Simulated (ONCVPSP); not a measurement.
## Ir: ONCV pseudisation with PBEsol, fully relativistic reference atom.

Ir (Z = 77), optimised norm-conserving Vanderbilt (ONCV), made with ONCVPSP 4.0.1 (PBEsol, fully relativistic). Core [Kr] 4d10 4f14, reference 5s2 5p6 5d6 (charge +3). Waves: 5s: rc 1.40 bohr, ncon 4, nbas 7, qcut 6.5 1/bohr, 2 projectors, debl 1.1 Ha; 5p: rc 1.30 bohr, ncon 4, nbas 7, qcut 7.3 1/bohr, 2 projectors, debl 1.5 Ha; 5d: rc 1.95 bohr, ncon 3, nbas 8, qcut 7 1/bohr, 1 projector. Local part: polynomial inside 1.00 bohr (lpopt 5, dvloc0 6 Ha). Core correction: Teter function fitted to the true core (icmod 2), fcfact 0.55.

Open shells are filled in proportion to 2j + 1.

In the s channel the program set the typed energies aside and used -4.753, 0.250 Ha. In the p channel the program set the typed energies aside and used -3.022, 0.250 Ha (j = l + 1/2; the other j can differ).

All-electron outer shells of the reference configuration (PBEsol, scalar-relativistic, ld1.x):

| shell | level (eV) | outermost node (bohr) | outermost maximum (bohr) |
| --- | --- | --- | --- |
| 4f | -94.02 | – | 0.39 |
| 5p | -86.08 | 0.54 | 1.01 |
| 5d | -36.92 | 0.59 | 1.28 |

Problem. Estimate the cutoffs (Ha) at which the residual kinetic energy of the hardest occupied pseudo-wave falls to 1 and 0.1 mHa per electron.

Solution. 46 Ha and 86 Ha.

Problem. Does the potential have ghost states?

Solution. No bound ghost flagged; GHOST(+) flagged for s at 141.0 eV.

Problem. Which valence shell sets the plane-wave cutoff?

Solution. 5p: 46 Ha for 1 mHa per electron, against 34 Ha for 5s.

Problem. Tests: 5s2 5p6 5d7 6s2; 5s2 5p6 5d7 6s1; 5s2 5p6 5d7; 5s2 5p6 5d7 6s1.5. Which has the largest error in its energy relative to the reference configuration, and how large is it?

Solution. 5s2 5p6 5d7 6s2, with +5.2 meV (all-electron minus pseudo) on -58.01 eV.

Timing: the ONCVPSP run behind this took 6.6 s of wall time on one thread (processor not recorded).
